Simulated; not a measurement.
Results of a calculation; reference values are marked as such.
Effect of the nuclear size on neutral oganesson, [Rn] 5f14 6d10 7s2 7p6. Level of theory: Dirac Kohn-Sham, BLYP, spin-unpolarised, spherical densities, finite nucleus; Fermi nuclear charge, rms radius 6.14 fm (a radial shooting solver on a logarithmic mesh with Libxc functionals). The rms radius is varied about that value; shifts are against it.

rms radius (fm)	total energy shift (eV)	density at nucleus (e/bohr^3)	1s1/2 shift (meV)	2s1/2 shift (meV)	6s1/2 shift (meV)	6p1/2 shift (meV)	7s1/2 shift (meV)	7p1/2 shift (meV)	7p3/2 shift (meV)
5.037	-1710	7.545e+07	-584000	-135000	-783	-152	-137	-18.5	5.19
5.7303	-626	6.569e+07	-215000	-49400	-287	-55.9	-50.2	-6.80	1.91
6.1352	0	6.104e+07	0.000	0.000	0.000	0.000	0.000	0.000	0.000
6.4849	539	5.751e+07	185000	42400	247	48.3	43.1	5.87	-1.65
7.0003	1330	5.297e+07	456000	105000	607	119	106	14.5	-4.08

Slopes of the eigenvalues against <r^2> in GHz/fm^2, as finite differences over the two radii next to the reference (eigenvalue slopes, not the field-shift constants of lines): 1s1/2 1.05e+07, 2s1/2 2410000, 6s1/2 14000, 6p1/2 2730, 7s1/2 2450, 7p1/2 332, 7p3/2 -93.4.

Timing: 5 timed runs behind this needed 0.17 s of wall time each, on one thread (processor not recorded).
